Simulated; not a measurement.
All-electron atom: Rn4+ in [Hg] 6p2. Method: non-relativistic Kohn-Sham, r2SCAN, spin-polarised, spherical densities, point nucleus; open shells are filled with parallel spins first (spin-orbit coupling, left out, can overturn this in heavy ions); meta-GGA in the generalised Kohn-Sham scheme; relativity is left out, which matters for an element this heavy; computed with a radial shooting solver on a logarithmic mesh with Libxc functionals.

Normalised radial functions P(r) = r R(r), r in bohr:

| r | 5p down | 6p down |
|---|---|---|
| 0.00299 | 0.0117 | 0.0049 |
| 0.003453 | 0.0153 | 0.0063 |
| 0.004019 | 0.0202 | 0.0084 |
| 0.004679 | 0.0266 | 0.0110 |
| 0.005404 | 0.0344 | 0.0143 |
| 0.006291 | 0.0448 | 0.0186 |
| 0.007265 | 0.0573 | 0.0238 |
| 0.008458 | 0.0736 | 0.0305 |
| 0.009768 | 0.0926 | 0.0384 |
| 0.01137 | 0.1167 | 0.0484 |
| 0.01313 | 0.1437 | 0.0596 |
| 0.01529 | 0.1764 | 0.0731 |
| 0.01766 | 0.2107 | 0.0874 |
| 0.02056 | 0.2489 | 0.1032 |
| 0.02374 | 0.2844 | 0.1179 |
| 0.02764 | 0.3171 | 0.1314 |
| 0.03217 | 0.3390 | 0.1404 |
| 0.03716 | 0.3431 | 0.1420 |
| 0.04326 | 0.3219 | 0.1331 |
| 0.04996 | 0.2705 | 0.1116 |
| 0.05816 | 0.1784 | 0.0732 |
| 0.06716 | 0.0559 | 0.0222 |
| 0.07819 | -0.1014 | -0.0431 |
| 0.0903 | -0.2582 | -0.1080 |
| 0.1051 | -0.4007 | -0.1666 |
| 0.1214 | -0.4779 | -0.1976 |
| 0.1413 | -0.4619 | -0.1892 |
| 0.1645 | -0.3243 | -0.1300 |
| 0.19 | -0.0897 | -0.0307 |
| 0.2212 | 0.2214 | 0.0990 |
| 0.2555 | 0.5011 | 0.2127 |
| 0.2974 | 0.6848 | 0.2816 |
| 0.3435 | 0.6799 | 0.2674 |
| 0.3999 | 0.4569 | 0.1584 |
| 0.4618 | 0.0741 | -0.0141 |
| 0.5376 | -0.4157 | -0.2193 |
| 0.6209 | -0.8482 | -0.3755 |
| 0.7228 | -1.1599 | -0.4397 |
| 0.8347 | -1.2620 | -0.3742 |
| 0.9718 | -1.1704 | -0.1767 |
| 1.131 | -0.9389 | 0.1074 |
| 1.307 | -0.6712 | 0.3924 |
| 1.521 | -0.4114 | 0.6438 |
| 1.757 | -0.2262 | 0.7902 |
| 2.045 | -0.1031 | 0.8225 |
| 2.362 | -0.0419 | 0.7417 |
| 2.749 | -0.0137 | 0.5746 |
| 3.175 | -0.0040 | 0.3915 |
| 3.696 | -0.0009 | 0.2219 |
| 4.269 | -0.0002 | 0.1094 |
| 4.97 | 0.0000 | 0.0431 |
| 5.739 | 0.0000 | 0.0150 |
| 6.682 | 0.0000 | 0.0040 |

5p down: eigenvalue -165.10 eV, 3 radial nodes at r = 0.0711, 0.199, 0.473 bohr, <r> = 0.908 bohr, 90 % of the charge inside 1.30 bohr. 6p down (empty): eigenvalue -42.167 eV, 4 radial nodes at r = 0.0709, 0.197, 0.457, 1.07 bohr, <r> = 2.13 bohr, 90 % of the charge inside 3.00 bohr.

Time and hardware: the calculation behind this needed 0.19 s on one thread (processor not recorded).
